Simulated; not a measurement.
Coupled-cluster diagnostics for Co(C5H4SeMe)(CO)2 (C8H7CoO2Se).

Geometry of the singlet (PBE-D4/def2-SVP):

Cartesian coordinates in Å:
```
Co -0.910 -0.870 0.939
C 0.081 0.277 -0.461
Se -0.692 1.012 -2.056
C 0.931 1.955 -2.650
C 0.750 -0.999 -0.363
C 1.158 -1.145 0.992
C 0.804 0.067 1.723
C 0.155 0.950 0.827
H 0.662 2.474 -3.591
H 1.748 1.236 -2.847
H 1.244 2.700 -1.895
H 0.879 -1.717 -1.180
H 1.664 -2.017 1.424
H 0.997 0.244 2.787
H -0.251 1.944 1.045
C -1.408 -1.971 2.175
O -1.732 -2.712 3.012
C -2.504 -0.753 0.284
O -3.575 -0.675 -0.164
```

Correlated methods freeze 24 core orbitals; core or outer-core shells of Co, Se are correlated, in sets that lack core-valence functions.

Task: Estimate the CCSD(T) correlation energy, the shares of MP2 and (T), T1 and the reference's ⟨S²⟩ for: charge 0, singlet, own geometry in def2-SVP; and the rough time on 2 threads of AMD EPYC 7R13 on a shared host and a share (18 GiB) of an NVIDIA H100 80GB HBM3.

Result: 
| state | basis | correlation (eV) | MP2 share (%) | (T) share (%) | T1 | ⟨S²⟩ (pure) | wall time | remarks |
| --- | --- | --- | --- | --- | --- | --- | --- | --- |
| charge 0, singlet, own geometry | def2-SVP | -63.257 | 97.4 | 4.9 | 0.039 | 0.00 (0.00) | 9 s | restricted SCF unstable |
Customary marks for T1 are 0.02 (closed shells), 0.045 (open shells) and about 0.05 (3d metals). T1 exceeds 0.02 in 1 of 1 rows and 0.045 in 0; the higher it lies, the less the single-reference result can be trusted.
